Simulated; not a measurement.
A nudged elastic band was laid between two geometries of a periodic cell of 13 atoms, Ag₁₂N (surface Ag(111), adsorbate N).

Level of theory: DFT PBE, scalar-relativistic, plane waves, PAW. Settings: PAW set soft_1, cutoff 420 eV, k mesh 3x3x1, fermi-dirac smearing 0.05 eV, no spin polarisation.

- movable images: 5
- climbing image: yes
- spring: 2.0 eV/Å²
- optimiser: quadratic models (default)
- start path: straight line
- force threshold: 0.05 eV/Å
- iteration limit: 66
- end points: relaxed
- atoms held: 1 to 4

Initial state:

```xyz
13
Lattice="5.7841 0.0000 0.0000 2.8921 5.0092 0.0000 0.0000 0.0000 16.7227" Properties=species:S:1:pos:R:3
Ag 1.446 0.835 1.000
Ag 4.338 0.835 1.000
Ag 2.892 3.339 1.000
Ag 5.784 3.339 1.000
Ag -0.006 1.670 3.440
Ag 2.895 1.669 3.441
Ag 1.445 4.171 3.494
Ag 4.337 4.166 3.440
Ag -0.050 -0.032 5.874
Ag 2.938 -0.031 5.874
Ag 1.444 2.556 5.875
Ag 4.336 2.501 5.797
N 1.444 0.830 7.002
```

Final state:

Only the atoms that move by more than 0.05 Å are listed.
```
Ag6 2.891 1.667 3.494
Ag7 1.449 4.174 3.441
Ag9 -0.002 -0.003 5.797
Ag10 2.890 0.051 5.875
Ag11 1.492 2.473 5.874
Ag12 4.288 2.473 5.874
N13 2.890 -1.674 7.002
```

**Question.** Which bonds break or form, and what moves?

**Answer.** Contacts lost: Ag9–N13. Contacts made: Ag12–N13. The atom that moves furthest is N13, by 2.89 Å; four of its nearest neighbours are Ag9 2.06, Ag10 2.06, Ag11 2.06, Ag12 3.55 Å at the first end and Ag12 2.06, Ag11 2.06, Ag10 2.06, Ag9 3.55 Å at the last.

**Question.** Give the energies along the band, and the barrier.

**Answer.** The run converged. The highest image is number 2 of 0 to 6, 0.31 eV above the ends, which have the same energy within 2 meV. The profile has 2 maxima (images 2, 5) with wells between them (image 3): this band takes more than one step, which may be the mechanism or a detour left from its start path. By the program's own check the climbing image is a first-order saddle point (lowest curvatures found: -1.93 and 0.09 eV/Å²). Limits of this set-up: coarse k mesh, thin slab, slab without dipole correction, odd electron count without spin.

```
image  path coordinate (Å)  energy (eV)  Ag9–N13 (Å)  Ag12–N13 (Å)
    0                 0.00         0.00         2.06          3.55
    1                 0.59         0.09         2.04          3.18
    2                 1.17         0.31         2.02          2.50
    3                 1.90         0.10         2.05          2.09
    4                 2.63         0.19         2.21          2.03
    5                 3.35         0.20         2.94          2.03
    6                 4.08         0.00         3.55          2.06
```

**Question.** What is the geometry of the highest image?

**Answer.** 
```xyz
13
Lattice="5.7841 0.0000 0.0000 2.8921 5.0092 0.0000 0.0000 0.0000 16.7227" Properties=species:S:1:pos:R:3
Ag 1.446 0.835 1.000
Ag 4.338 0.835 1.000
Ag 2.892 3.339 1.000
Ag 5.784 3.339 1.000
Ag -0.012 1.692 3.533
Ag 2.903 1.693 3.540
Ag 1.445 4.144 3.406
Ag 4.338 4.161 3.415
Ag -0.147 -0.077 5.747
Ag 3.035 -0.079 5.751
Ag 1.443 2.278 6.068
Ag 4.336 2.594 6.042
N 1.443 -0.101 6.995
```

Run time: 12 min on 4 threads of Intel(R) Xeon(R) Platinum 8488C (Sapphire Rapids) (shared host), peak memory 3.3 GiB.
